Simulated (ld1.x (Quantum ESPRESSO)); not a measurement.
## PBE PAW dataset for carbon (C), scalar-relativistic all-electron reference.

- Element: C
- Generator: ld1.x (Quantum ESPRESSO) 7.5
- Type: PAW
- Functional: PBE
- Relativity: scalar-relativistic
- Frozen core: [He]
- Valence charge: 4
- Reference configuration: 2s2 2p2
- Partial waves: 2s (bound): rcut 0.90, rcutus 0.95 bohr; 2s channel at 0.05 Ry: rcut 0.90, rcutus 0.95 bohr; 2p (bound): rcut 1.75, rcutus 2.05 bohr; 2p channel at 0.1 Ry: rcut 1.75, rcutus 2.05 bohr; 3d channel at -0.05 Ry: rcut 1.80, rcutus 2.15 bohr
- Local potential: all-electron potential smoothed inside 0.80 bohr (lloc = -2)
- Core correction: Bessel-smoothed model core, default radius (core density twice the valence density)
- Augmentation charge: GAUSS, radius 0.70 bohr

All-electron outer shells of the reference configuration (PBE, scalar-relativistic, ld1.x):

```csv
shell,level (eV),outermost node (bohr),outermost maximum (bohr)
1s,-273.38,–,0.17
2s,-13.75,0.38,1.22
2p,-5.29,–,1.20
```

(1) Is the overlap operator S = 1 + Σ q|β⟩⟨β| positive definite (Bessel basis up to 400 Ry)?

Results:

(1) No: its lowest eigenvalue is -13.464, in the d channel, so the generalised eigenproblem breaks down once the basis is large enough.

Its largest configuration-test error is +0.3 meV (2s2 2p1). Test run stopped at test 2 of 7 (negative rho).

The ghost test of this file was not conclusive. Its overlap operator is not positive definite in a basis up to 400 Ry (lowest eigenvalue d -13.46), so the file is unfit for use: the generalised eigenproblem breaks down once the basis is large enough, and its test numbers describe a broken file.

Cost: the calculation behind this took 0.61 s of wall time on one thread (processor not recorded).
